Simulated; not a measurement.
Charge is removed step by step from the 3p down level of neutral seaborgium, starting from [Ne] 3s2 3p(up 3, down 3) 3d10 4s2 4p6 4d10 4f14 5s2 5p6 5d10 5f14 6s2 6p6 6d4 7s2. All-electron calculation, scalar-relativistic Kohn-Sham, BLYP, spin-polarised, spherical densities, finite nucleus; open shells are filled with parallel spins first (spin-orbit coupling, left out, can overturn this in heavy ions); Fermi nuclear charge, rms radius 5.97 fm (estimated from 0.836 A^(1/3) + 0.57 fm). Program: a radial shooting solver on a logarithmic mesh with Libxc functionals. At the starting occupation the eigenvalue is -6708.0 eV. Estimate the energy to remove one whole electron from this level, the eigenvalue at the end, and how far E(n) bends from a straight line.

Answer. Delta-SCF 6738.6 eV; final eigenvalue -6808.1 eV; the deviation from the straight line is -12.535 eV at 0.5 electron removed, the largest on the grid computed. Slater's transition state (half an electron removed) gives 6757.7 eV. Integrating minus the eigenvalue over the occupation (Janak's theorem) gives 6757.8 eV. In this scalar-relativistic scheme the density is built from large components alone, so the theorem holds only approximately. The mean slope of the eigenvalue, de/dn, is 100 eV per electron.

Run times: 5 timed runs behind this took 0.46 to 0.49 s of wall time each (median 0.47 s), on one thread (processor not recorded).
